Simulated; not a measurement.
Valence configurations of Po IV. All-electron calculation, Dirac Kohn-Sham, PBEsol, spin-unpolarised, spherical densities, finite nucleus; open shells fill j = l - 1/2 first; Fermi nuclear charge, rms radius 5.5628 fm. Program: a radial shooting solver on a logarithmic mesh with Libxc functionals. Energies are relative to [Hg] 6p1; eigenvalues in eV.

| valence | E (eV) | e(4f5/2) | e(4f7/2) | e(5d3/2) | e(5d5/2) | e(6p1/2) |
|---|---|---|---|---|---|---|
| [Hg] 6p1 | 0.000 | -204.65 | -198.67 | -63.600 | -60.105 | -32.424 |
| [Xe] 4f14 5d10 6p3 | 25.732 | -207.83 | -201.85 | -66.466 | -62.931 | -34.073 |
| [Xe] 4f14 5d10 6s1 6p2 | 10.919 | -205.85 | -199.87 | -64.667 | -61.157 | -33.029 |
| [Xe] 4f13 5d10 6s1 6p3 | 191.22 | -227.74 | -221.59 | -72.391 | -68.545 | -35.577 |
| [Xe] 4f13 5d10 6s2 6p2 | 175.60 | -225.75 | -219.61 | -70.594 | -66.771 | -34.548 |
| [Xe] 4f14 5d9 6s1 6p3 | 44.415 | -212.92 | -206.93 | -69.974 | -66.324 | -35.238 |
| [Xe] 4f14 5d10 6s1.5 6p1.5 | 5.449 | -205.25 | -199.27 | -64.136 | -60.634 | -32.729 |
| [Xe] 4f14 5d9 6s2 6p2 | 29.014 | -210.94 | -204.96 | -68.201 | -64.575 | -34.220 |
| [Xe] 4f12 5d10 6s2 6p3 | 374.75 | -248.27 | -241.96 | -78.537 | -74.374 | -37.076 |
| [Xe] 4f12 5d10 6s1 6p4 | 391.44 | -250.21 | -243.90 | -80.285 | -76.100 | -38.051 |

NIST lists [Hg] 6p1 as the ground configuration; this level of theory agrees among the configurations tried. The energies are those of spherical spin-averaged densities, not of single terms.

Time and hardware: 10 timed runs behind this took 0.18 to 0.19 s of wall time each (median 0.18 s), on one thread (processor not recorded).
